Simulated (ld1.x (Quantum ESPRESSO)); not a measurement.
**Building the TM potential for americium (Am) (PBEsol, scalar-relativistic).**

The input file (ld1.x (Quantum ESPRESSO) 7.5):

```
&input
   title='Am', zed=95., rel=1, dft='PBESOL', iswitch=3,
   config='[Rn] 5f7 6d0 7s2 7p0',
   nld=4, rlderiv=3.25, eminld=-6.0, emaxld=5.0, deld=0.02
 /
 &inputp
   pseudotype=2, tm=.true., lloc=2,
   nlcc=.false.,
   file_pseudopw='Am.UPF', file_wfcaegen='ae.wfc', file_wfcncgen='nc.wfc', file_beta='beta', file_chi='chi'
 /
4
6S  1  0   2.00   0.00  2.10  2.10  0.0
6P  2  1   6.00   0.00  1.65  1.65  0.0
5F  4  3   7.00   0.00  1.60  1.60  0.0
6D  3  2   0.00   0.00  3.00  3.00  0.0
 &test
   configts(1)='5f7 6s2 6p6 6d0 7s2 7p0'
 /
```

Command:

```bash
ld1.x < Am.in > Am.out
```

Resulting log (shortened: banner, matrices, multipoles, cross overlaps and the repeated all-electron block are left out):

```
[... start of the log left out ...]
     --------------------- Generating NC pseudopotential ---------------------

      Generating local pot.: lloc=2, matching radius rcloc =   3.0000

      Wfc   6S  rcut= 2.109  Using Troullier-Martins method

      Wfc   6P  rcut= 1.642  Using Troullier-Martins method

      Wfc   5F  rcut= 1.602  Using Troullier-Martins method

     ------------------- End of pseudopotential generation -------------------

     Computing logarithmic derivative in   3.24590

       Warning: n=4, l=3 expected 0 nodes, found 1
       Setting wfc to zero for this iteration
       (This warning will only be printed once per wavefunction)

       Warning: n=1, l=0 expected 0 nodes, found 1
       Setting wfc to zero for this iteration
       (This warning will only be printed once per wavefunction)

       Warning: n=2, l=1 expected 0 nodes, found 1
       Setting wfc to zero for this iteration
       (This warning will only be printed once per wavefunction)

       Warning: n=2, l=0 expected 1 nodes, found 2
       Setting wfc to zero for this iteration
       (This warning will only be printed once per wavefunction)

 %%%%%%%%%%%%%%%%%%%%%%%%%%%%%%%%%%%%%%%%%%%%%%%%%%%%%%%%%%%%%%%%%%%%%%%%%%%%%%
     Error in routine run_pseudo (1):
     Errors in PS-KS equation
 %%%%%%%%%%%%%%%%%%%%%%%%%%%%%%%%%%%%%%%%%%%%%%%%%%%%%%%%%%%%%%%%%%%%%%%%%%%%%%

     stopping ...
```

The run stopped because the pseudo-atom solver did not find the valence states with the expected number of nodes, which is the usual sign of a ghost state.

The run took about 1.6 s on one core of a shared server CPU.
